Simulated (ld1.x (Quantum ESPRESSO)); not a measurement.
**Cu (Z = 29): excitation energies, all-electron against RRKJ**

- Element: copper
- Generator: ld1.x (Quantum ESPRESSO) 7.5
- Type: norm-conserving RRKJ (Kleinman–Bylander form)
- Functional: PBE
- Relativity: scalar-relativistic
- Frozen core: [Ar]
- Valence charge: 11
- Reference configuration: 3d10 4s1 4p0
- Partial waves: 4p (bound, empty): rc 3.25 bohr; 3d (bound): rc 1.15 bohr; 4s (bound): rc 2.20 bohr
- Local potential: the s channel
- Core correction: Bessel-smoothed model core inside 0.60 bohr
- rho0: 0.02

Energies are relative to the spin-unpolarised reference configuration 3d10 4s1 4p0; without spin polarisation the order of configurations can differ from experiment. The frozen-core shift is the all-electron ΔE with the core orbitals held at their reference shape minus the fully relaxed ΔE.

```tsv
valence configuration	charge	ΔE all-electron (eV)	error AE − PS (meV)	frozen-core shift (meV)
3d10 4s0 4p0	+1	8.148	-17	+5.5
3d9 4s0 4p0	+2	29.480	-215	+52
3d8 4s0 4p0	+3	68.500	-1386	+461
3d10 4s0.5 4p0	+0.5	3.162	-3.8	+1.6
3d9 4s1 4p0	+1	11.578	-211	+49
3d7 4s0 4p0	+4	128.209	-3995	+1694
3d10 4s0 4p1	0	4.137	-5.8	+2.1
```

Levels in the configuration 3d8 4s0 4p0:

```tsv
level	all-electron (eV)	pseudo (eV)
3d	-48.912	-50.753
```

Timing: the run behind this took 1.8 s of wall time on one thread (processor not recorded).
